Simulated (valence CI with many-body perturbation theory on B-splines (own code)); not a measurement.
The numbers below are computed, except where a source is named.
Db LXXXIII: what the settings do

Level of theory: relativistic CI+MBPT: five valence electrons over a frozen Dirac-Fock core [Ar], a basis of 6 s, 6 p, 5 d, 5 f, 1 g functions for each j, with the one-electron correlation potential Σ1 (screened to all orders), the two-electron term Σ2, the three-electron term Σ3, Breit, model QED; selected single and double excitations, second order for the rest, scaled by the run's own slope (own B-spline code, finite nucleus).

No measured spectrum was set against this ion. As an estimate, large intervals hold to a few tenths of a per cent, small ones and those within an open d or f shell to about a per cent. The list stops below the first excitations out of the core. Only levels of the ground parity were solved; by the run's estimate the other parity begins above the list, which can be wrong where configurations are misplaced.

The reference run has the lowest level (3d3/2^4 3d5/2) J=5/2 and an ionisation energy of 11442.6 eV. Its largest variational space holds 9998 state functions.

Levels are named by their leading jj configuration (3d3/2^4 stands for four electrons in 3d with j = 3/2), which in mixed levels can hold well under half, so a name can repeat and another be missing. Letters in brackets count levels of one name in rising energy.

Changed runs:
A. Davidson tolerance 2e-05 → 0.0003
B. scale of Σ2 1 → 1.2
C. correlating orbitals by l 3 3 3 3 1 → 3 2 3 3 0
D. size limit of the variational space 10000 → 300; second order for the rest on → off (bad on purpose)

Excitation energies of the reference run in cm⁻¹, and shifts in cm⁻¹:

```json
{"Level": "(3d3/2^3 3d5/2^2) J=5/2 [a]", "Reference": "2819290", "A": "0", "B": "+2192", "C": "-292", "D": "-49"}
{"Level": "(3d3/2^3 3d5/2^2) J=11/2", "Reference": "2933870", "A": "0", "B": "+2373", "C": "+206", "D": "-3583"}
{"Level": "(3d3/2^3 3d5/2^2) J=7/2 [a]", "Reference": "2942560", "A": "0", "B": "+1883", "C": "+196", "D": "-519"}
{"Level": "(3d3/2^3 3d5/2^2) J=3/2", "Reference": "2985320", "A": "0", "B": "+1461", "C": "+200", "D": "-1729"}
{"Level": "(3d3/2^3 3d5/2^2) J=9/2", "Reference": "3027400", "A": "0", "B": "+1825", "C": "+671", "D": "-1047"}
{"Level": "(3d3/2^3 3d5/2^2) J=5/2 [b]", "Reference": "3092180", "A": "0", "B": "+1122", "C": "+988", "D": "+1348"}
{"Level": "(3d3/2^3 3d5/2^2) J=7/2 [b]", "Reference": "3140200", "A": "0", "B": "+1198", "C": "+915", "D": "-29"}
{"Level": "(3d3/2^3 3d5/2^2) J=1/2", "Reference": "3179480", "A": "0", "B": "+721", "C": "+1162", "D": "-5142"}
{"Level": "Ionisation energy (eV)", "Reference": "11442.6", "A": "0", "B": "+2.3", "C": "-0.11", "D": "-1.7"}
```

No effect on these energies: A.

Cost: 5 timed runs behind this needed 21 to 32 s of wall time each (median 30 s), on one thread of Arm Neoverse N1. The hosts were shared, so the times are rough.
